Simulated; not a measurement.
Correlation energies from several functionals, in hartree. Species: Tc+ [Kr] 4d5 5s1; Ca2+ [Ar]; Mc [Rn] 5f14 6d10 7s2 7p3; N [He] 2s2 2p3; Au [Xe] 4f14 5d10 6s1. All-electron calculation, non-relativistic Kohn-Sham, PBE, spin-polarised, spherical densities, point nucleus. Program: a radial shooting solver on a logarithmic mesh with Libxc functionals. Every spin shell is full or empty, so the densities are truly spherical. Functionals are evaluated on that one density, not self-consistently.

functional      Tc+      Ca2+       Mc         N       Au
PW92        -3.8810   -1.5128  -12.518  -0.42616  -8.2048
Wigner      -2.0915  -0.94684  -6.1785  -0.26713  -4.2593
Chachiyo    -3.8238   -1.4869  -12.395  -0.41254  -8.1138
PBE         -2.1176  -0.74050  -7.6186  -0.17861  -4.8333
PBEsol      -2.4084  -0.85854  -8.4608  -0.21466  -5.4097
PW91        -2.2954  -0.81191  -8.1368  -0.19689  -5.1831
revTPSS     -2.1422  -0.76067  -7.6634  -0.19172  -4.8715
SCAN        -2.1183  -0.72439  -7.6690  -0.18043  -4.8744
Tao-Mo      -2.0352  -0.68637  -7.4853  -0.15232  -4.7245

Run times: 5 timed runs behind this took 0.08 to 0.39 s of wall time each (median 0.19 s), on one thread (processor not recorded).
